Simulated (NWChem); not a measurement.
```tsv
	SMILES	formula	geometry optimised at
A	[Cl][Li]	LiCl	PBE0/def2-SVP
B	[NH2][Be][SiH3]	BeSiNH5	PBE0/def2-SVP
C	[Bi]([Cl])([Cl])[Cl]	BiCl3	PBE0/def2-SVP
D	[NH2][Mg][SiH3]	MgSiNH5	PBE0/def2-SVP
```

Q: Rank by vertical ionisation energy (ΔSCF), lowest first, as NWChem gives it at PBE/def2-SVP; def2 core potentials past Kr. Flexible species stand in one conformer each, which need not be the lowest.

A: D (8.24 eV), B (9.46 eV), A (9.90 eV), C (10.17 eV)
